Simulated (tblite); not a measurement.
Torsional barriers computed with GFN2-xTB (tblite), climbing-image nudged elastic band, gas phase; electronic energies of the top image counted from the start geometry. The bands met a force threshold of 0.05 eV/Å; their tops weren't refined or checked by frequencies and can lie a kcal/mol or more above the method's true saddle points. Atom numbers follow the mapped SMILES.

Task: Rank the forward barriers of these bands, lowest first.
A. `[Cl:1][CH2:2][CH:3]([Cl:4])[Cl:5]`: Cl1–C2–C3–Cl4 from -67° to 61°
B. `[CH3:1][NH:2][c:3]1[cH:4][cH:5][n:6]([CH3:7])[cH:8]1`: C8–C3–N2–C1 from 24° to -156°
C. `[CH3:1][NH:2][c:3]1[cH:4][cH:5][cH:6][c:7]([F:8])[cH:9]1`: C4–C3–N2–C1 from 168° to -16°
D. `[CH3:1]/[CH:2]=[C:3](/[F:4])[C:5]([CH3:6])=[O:7]`: F4–C3–C5–C6 from -2° to 177°
E. `[O-:1][CH2:2][CH2:3][C:4]([F:5])([F:6])[F:7]` (charge -1): C2–C3–C4–F5 from -61° to 61°

Result: E (1.9 kcal/mol), B (4.3 kcal/mol), A (5.0 kcal/mol), D (7.6 kcal/mol), C (8.6 kcal/mol).

```tsv
SMILES	ends of the turned bond	barrier (kcal/mol)	end above start (kcal/mol)	dihedral at top (°)	bond at start (Å)	bond at top (Å)	Eyring rate at 298 K (s⁻¹)
[O-]CCC(F)(F)F	chain CH2 carbon / CF3 carbon	1.9	0.0	4	1.482	1.492	3 × 10^11
CNc1ccn(C)c1	aromatic carbon bearing nitrogen / aniline-type nitrogen	4.3	0.4	137	1.394	1.417	5 × 10^9
ClCC(Cl)Cl	sp3 C–Cl carbon / CHCl2 carbon	5.0	1.5	-2	1.514	1.536	1 × 10^9
C/C=C(/F)C(C)=O	vinylic C–F carbon / ketone carbonyl carbon	7.6	7.1	135	1.479	1.499	2 × 10^7
CNc1cccc(F)c1	aromatic carbon bearing nitrogen / aniline-type nitrogen	8.6	0.1	-130	1.371	1.423	3 × 10^6
```

Rates take the electronic barrier for the free energy of activation. GFN2-xTB barriers can miss by several kcal/mol, and conformer orders can be wrong, so the ranking may change at better levels.

Run times: 5 timed runs behind this (inputs of 8 to 18 atoms) took 1.3 to 11 s of wall time each (median 3.2 s), on one thread of various Arm Neoverse and Intel Xeon processors (where recorded). Some hosts were shared with other jobs.
